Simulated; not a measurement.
Ag(CO)(OMe) (C2H3AgO2). The state is a triplet with charge 0. Geometry B3LYP-D4/def2-SVP, that of the neutral singlet.

```xyz
8

Ag   -0.102   -0.860    0.968
C    -1.140   -1.931    2.270
O    -1.777   -2.522    2.997
O     0.999    0.167   -0.293
C     0.586    1.075   -1.260
H    -0.070    0.631   -2.042
H     1.469    1.488   -1.793
H     0.036    1.951   -0.848
```

In the def2 sets Ag takes a core potential; there is no spin–orbit coupling. At PBE0-D4/def2-TZVP a singlet of charge 0 lies 3.43 eV below the triplet at the same geometry.

Task: Estimate the α-spin orbital energies around the gap (eV) with PBE-D4/def2-TZVP, r2SCAN-D4/def2-TZVP, PBE0-D4/def2-TZVP.

Result: 
```csv
orbital,PBE-D4/def2-TZVP,r2SCAN-D4/def2-TZVP,PBE0-D4/def2-TZVP
HOMO−5,-9.09,-9.37,-10.77
HOMO−4,-9.09,-9.36,-10.76
HOMO−3,-8.50,-8.93,-10.36
HOMO−2,-7.71,-8.07,-9.44
HOMO−1,-7.18,-7.57,-8.82
HOMO,-2.31,-2.46,-3.00
LUMO,-2.05,-1.80,-0.96
LUMO+1,-1.46,-1.25,-0.62
LUMO+2,-0.11,0.22,0.58
LUMO+3,0.19,0.68,1.18
LUMO+4,0.57,1.25,1.33
LUMO+5,1.00,1.62,1.72
β HOMO,-6.88,-7.20,-8.37
β LUMO,-6.68,-6.49,-5.65
```

Wall time of the runs with 8 atoms in the input: PBE-D4/def2-TZVP single point, 7 s; PBE0-D4/def2-TZVP single point, 12 s; r2SCAN-D4/def2-TZVP single point, 16 s. They ran on 4 threads of Arm Neoverse V2. Each time covers all that its run computed. The hosts were shared, so the times are rough. The program was a development build.
